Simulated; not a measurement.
Trend from Fe to Hs: ionisation energy by Delta-SCF between NIST ground configurations, and size. Method: scalar-relativistic Kohn-Sham, PBE, spin-polarised, spherical densities, finite nucleus; open shells are filled with parallel spins first (spin-orbit coupling, left out, can overturn this in heavy ions); Fermi nuclear charge, rms radius of each element as measured or else 0.836 A^(1/3) + 0.57 fm; computed with a radial shooting solver on a logarithmic mesh with Libxc functionals.

[
 {"species": "Fe", "configuration": "[Ar] 3d6 4s2", "IE (eV)": "7.836", "NIST (eV)": "7.902", "kind": "exp.", "-e(HOMO) (eV)": "4.851 (4s)", "outermost": "4s", "<r> outermost (bohr)": "3.11"},
 {"species": "Ru", "configuration": "[Kr] 4d7 5s1", "IE (eV)": "7.778", "NIST (eV)": "7.361", "kind": "exp.", "-e(HOMO) (eV)": "3.839 (4d)", "outermost": "5s", "<r> outermost (bohr)": "3.30"},
 {"species": "Os", "configuration": "[Xe] 4f14 5d6 6s2", "IE (eV)": "8.403", "NIST (eV)": "8.438", "kind": "exp.", "-e(HOMO) (eV)": "4.792 (5d)", "outermost": "6s", "<r> outermost (bohr)": "3.10"},
 {"species": "Hs", "configuration": "[Rn] 5f14 6d6 7s2", "IE (eV)": "7.953", "NIST (eV)": "7.6", "kind": "semi-emp.", "-e(HOMO) (eV)": "3.865 (6d)", "outermost": "7s", "<r> outermost (bohr)": "2.87"}
]

Reference values: NIST Atomic Spectra Database (exp. = measured, semi-emp. = semi-empirical, theory = theoretical value adopted there). Open shells are spherical and high-spin; term and fine-structure splittings are not resolved. Spin-orbit splitting is averaged out at the scalar-relativistic level.

Timing: 8 timed runs behind this needed 0.18 to 0.4 s of wall time each (median 0.27 s), on one thread (processor not recorded).
